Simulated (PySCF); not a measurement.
Geometry (Å), atoms numbered from 1 in this order:
```xyz
14

In    0.3099    0.3777   -1.8730
N     0.1612    0.3045    0.4035
C     0.8804   -0.8697    0.9068
C    -1.2494    0.3466    0.8025
H     0.6258    1.1515    0.7356
H     1.9280   -0.8180    0.5800
H     0.4255   -1.7723    0.4738
H     0.8343   -0.9318    2.0063
H    -1.3599    0.3226    1.8989
H    -1.7099    1.2598    0.4011
H    -1.7647   -0.5214    0.3670
Cl    2.6471    0.3480   -2.1318
Cl   -0.8681    2.3722   -2.2571
Cl   -0.8795   -1.6136   -2.2704
```

Geometry: PBE0-D3(BJ)/def2-SVP; GIAO shifts from PySCF, gas phase, scalar relativity only through the core potential, averaged over equivalent atoms.

At wB97X-D/pcSseg-1 (def2-TZVP on In) (208 basis functions, 47 s wall time on 1 thread of an Arm Neoverse V1, shared host):
| atoms | δ (ppm) |
| --- | --- |
| N2 | 45.4 |
| C3/C4 | 37.4 |
| H6/H7/H8/H9/H10/H11 | 2.69 |
| H5 | 1.22 |
| Cl12/Cl13/Cl14 | -65.0 |

Referencing at the same level of theory: ¹⁵N (263.98 ppm) vs NH3; ¹³C (184.54 ppm), ¹H (31.38 ppm) against TMS; ³⁵Cl (939.37 ppm) against HCl.

Problem. Estimate the result of repeating the calculation with PBE0/pcSseg-1 (def2-TZVP on In).

Solution. 
| atoms | δ at PBE0/pcSseg-1 (def2-TZVP on In) | change |
| --- | --- | --- |
| N2 | 50.2 | +4.8 |
| C3/C4 | 37.0 | -0.4 |
| H6/H7/H8/H9/H10/H11 | 2.69 | +0.00 |
| H5 | 1.29 | +0.07 |
| Cl12/Cl13/Cl14 | -45.7 | +19.3 |

Referencing at the same level of theory: ¹⁵N (σref 265.67) against NH3; ¹³C (σref 184.41) and ¹H (σref 31.27) against TMS; HCl for ³⁵Cl (σref 943.27).

The largest change is at Cl12/Cl13/Cl14 (chlorine bonded to In). Cost: 208 basis functions, 44 s wall time on 1 thread of an Arm Neoverse V1, shared host.

In is described by an effective core potential, so it has no shielding of its own here; spin–orbit effects on the atoms bonded to it, which can be large, are absent, and the values of these neighbours are rough. The averaged Cl atoms aren't alike in the static structure (σ from 998 to 1016 ppm); the average presumes fast exchange among these sites. Experimental scales use liquid or dissolved standards, which lie at an offset from isolated NH3 (liquid NH3: subtract about 20 ppm).
